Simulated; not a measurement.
Cu(SMe2)(vinyl) (C₄H₉CuS). The state is a singlet with charge 0. Geometry PBE-D4/def2-SVP; atoms count from 1.

```csv
atom,x (Å),y (Å),z (Å)
C1,-2.063,0.252,-1.341
C2,-1.654,1.385,1.192
C3,2.542,-0.719,-0.095
C4,3.257,-1.795,0.309
Cu5,0.682,-0.501,0.107
S6,-1.523,-0.225,0.338
H7,-1.426,1.063,-1.743
H8,-3.126,0.561,-1.320
H9,-1.952,-0.647,-1.976
H10,-1.035,2.150,0.687
H11,-2.715,1.703,1.233
H12,-1.276,1.229,2.220
H13,3.139,0.083,-0.583
H14,2.795,-2.667,0.808
H15,4.354,-1.873,0.164
```

The restricted singlet is unstable towards broken spin symmetry in Hartree–Fock (as tested in another run); at PBE0-D4/def2-TZVP this wasn't settled. Another isomer (singlet) lies 0.93 eV lower at PBE0-D4/def2-TZVP; other spin states weren't run for this one.

(1) Estimate the Mulliken populations from the PBE0/def2-TZVP orbitals of the program.

(2) And the Mayer bond orders between heavy atoms (over 0.3)?

Answers

(1) 
| atom | charge (e) | d electrons |
| --- | --- | --- |
| C1 | -0.36 | – |
| C2 | -0.36 | – |
| C3 | -0.14 | – |
| C4 | -0.38 | – |
| Cu5 | -0.13 | 9.79 |
| S6 | 0.09 | – |
| H7 | 0.16 | – |
| H8 | 0.15 | – |
| H9 | 0.17 | – |
| H10 | 0.16 | – |
| H11 | 0.15 | – |
| H12 | 0.17 | – |
| H13 | 0.09 | – |
| H14 | 0.11 | – |
| H15 | 0.10 | – |
Mulliken values depend strongly on the basis.

(2) C3–Cu5 0.87 (1.88 Å); Cu5–S6 0.63 (2.23 Å); C1–S6 0.99 (1.83 Å); C2–S6 0.99 (1.83 Å); C3–C4 2.04 (1.35 Å).
